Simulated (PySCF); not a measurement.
## Indirect couplings

Geometry (Å), atoms numbered from 1 in this order:
```xyz
17

Cu    0.1561   -0.1383   -2.4331
C     0.0318   -0.0304   -0.5099
N     0.6662    0.8345    0.3195
C     1.5782    1.8544   -0.1436
C     0.3293    0.6146    1.6376
C    -0.5484   -0.4234    1.6407
N    -0.7112   -0.7982    0.3244
C    -1.5626   -1.8730   -0.1307
H     1.1968    2.8575    0.0973
H     2.5708    1.7232    0.3115
H     1.6647    1.7540   -1.2333
H     0.7329    1.2049    2.4559
H    -1.0588   -0.9184    2.4626
H    -1.4722   -1.9298   -1.2232
H    -1.2477   -2.8310    0.3083
H    -2.6118   -1.6781    0.1354
H     0.2573   -0.2233   -3.9590
```

Method: PBE/pcJ-1 (pcSseg-1 on Cu) (spin–dipole term only in couplings to heteroatoms)//PBE0-D3(BJ)/def2-SVP, PySCF; isolated molecule, single conformer, non-relativistic. Couplings are averaged over pairs made equivalent by symmetry, fast rotation or ring inversion, so a value needn't be that of the named pair in this geometry, while other rotamers aren't included; one pair stands for each set, and the list holds those of at least 1.5 Hz over up to four bonds.

Isotopes: 13C, 1H, 15N.

| pair | bonds | J (Hz) |
| --- | --- | --- |
| N3, C4 | 1 | ? |
| N3, C5 | 1 | -7.7 |
| C4, H9 | 1 | 132.9 |
| C5, C6 | 1 | ? |
| C5, H12 | 1 | 185.2 |
| C2, C4 | 2 | 14.4 |
| C2, C5 | 2 | -1.8 |
| C2, H17 | 2 | 49.8 |
| N3, C6 | 2 | -4.4 |
| N3, H12 | 2 | ? |
| C4, C5 | 2 | ? |
| C5, H13 | 2 | 12.7 |
| H9, H10 | 2 | -12.2 |
| C2, H9 | 3 | ? |
| C2, H12 | 3 | ? |
| N3, C8 | 3 | -3.0 |
| N3, H13 | 3 | -5.2 |
| C4, C6 | 3 | 1.7 |
| C4, H12 | 3 | 1.6 |
| C5, H9 | 3 | ? |
| H12, H13 | 3 | 1.9 |
| C5, H17 | 4 | 2.5 |

**Question.** Estimate the withheld couplings, with signs.

**Answer.** 
- 1J(N3,C4) = -13.1 Hz (bond length 1.444 Å)
- 1J(C5,C6) = 76.6 Hz (bond length 1.359 Å)
- 2J(N3,H12) = -3.0 Hz (angle at C5 123°)
- 2J(C4,C5) = 3.8 Hz (angle at N3 125°)
- 3J(C2,H9) = 4.4 Hz (mean over equivalent pairs that range from 3.5 to 5.5 Hz in this conformer)
- 3J(C2,H12) = 1.8 Hz (dihedral angle 180°)
- 3J(C5,H9) = 3.4 Hz (mean over equivalent pairs that range from 0.9 to 8.1 Hz in this conformer)

Time and hardware: the PBE/pcJ-1 Cu:pcSseg-1 indirect spin-spin coupling run behind this (17 atoms in its input) took 1.8 min on one thread of Arm Neoverse V1, with a peak memory of 1.3 GiB. The host was shared with other jobs.
